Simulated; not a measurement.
Relaxation path of Al(Me)(OH)2 (intended: SMILES [CH3][Al]([OH])[OH]) (torsions set: O6-Al1-C2-H3 = 60 deg). Calculation: B3LYP (VWN5)/def2-TZVP, restricted.

SMILES: [CH3][Al]([OH])[OH]
```xyz
9

Al     0.4246     0.3830     0.0465
C     -1.0774    -0.9203    -0.0967
H     -1.2456    -1.2039    -1.1331
H     -2.0010    -0.5049     0.2961
H     -0.8566    -1.8370     0.4450
O      0.2819     1.8195    -0.7478
H      0.2630     2.6438    -1.2074
O      1.7429    -0.0363     0.9397
H      2.4682    -0.3438     1.4575
```
Charge 0, spin multiplicity 1.

Energy above the end point at the optimiser's evaluations (trial steps that it rejected included):

```json
[
 {"evaluation": "1", "kcal/mol": "7.80"},
 {"evaluation": "2", "kcal/mol": "7.21"},
 {"evaluation": "3", "kcal/mol": "6.98"},
 {"evaluation": "4", "kcal/mol": "6.45"},
 {"evaluation": "5", "kcal/mol": "3.29"},
 {"evaluation": "6", "kcal/mol": "0.81"},
 {"evaluation": "7", "kcal/mol": "0.13"},
 {"evaluation": "8", "kcal/mol": "0.03"},
 {"evaluation": "9", "kcal/mol": "0.02"},
 {"evaluation": "10", "kcal/mol": "0.00"}
]
```

Distances along the way (Å):

```json
[
 {"evaluation": "1", "Al1–O8": "1.65", "Al1–O6": "1.65", "Al1–C2": "1.99"},
 {"evaluation": "2", "Al1–O8": "1.65", "Al1–O6": "1.65", "Al1–C2": "1.97"},
 {"evaluation": "4", "Al1–O8": "1.66", "Al1–O6": "1.67", "Al1–C2": "1.96"},
 {"evaluation": "6", "Al1–O8": "1.69", "Al1–O6": "1.71", "Al1–C2": "1.93"},
 {"evaluation": "8", "Al1–O8": "1.70", "Al1–O6": "1.70", "Al1–C2": "1.95"},
 {"evaluation": "10", "Al1–O8": "1.70", "Al1–O6": "1.70", "Al1–C2": "1.95"}
]
```

Outcome: the intended bonds are there; probably a shallow saddle point (30i cm⁻¹; another run reaches a lower structure with the same bonds) (Cs).
